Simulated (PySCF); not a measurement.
Input for PySCF:
```python
from pyscf import gto, scf, dft

mol = gto.M(
    atom='''
C    -0.36290000    0.00740000    0.01720000
O     0.90680000   -0.43770000   -0.39480000
H    -0.49680000   -0.09510000    1.09940000
H    -1.08980000   -0.62370000   -0.49020000
H    -0.53830000    1.05070000   -0.26620000
H     1.58100000    0.09850000    0.03460000
''',
    basis='def2-svp',
    spin=2,
    verbose=4,
)

mf = dft.UKS(mol)
mf.xc = 'lc_wpbe'
mf.kernel()
```

What does this run give for the Mulliken (on the basis functions themselves) charges in atom order, HOMO energy, <S^2>?


```json
{
  "Mulliken (on the basis functions themselves) charges in atom order": "C1 0.00, O2 0.29, H3 0.09, H4 0.07, H5 0.09, H6 -0.53",
  "HOMO energy": "-3.55 eV",
  "<S^2>": "2.003"
}
```

`spin=2` makes this a triplet, an excited state of methanol, whose ground state is a closed-shell singlet. The SCF isn't shown to have found the lowest triplet. The excited electron is diffuse, and def2-SVP has no diffuse functions, so the charges and the HOMO energy depend strongly on the basis.
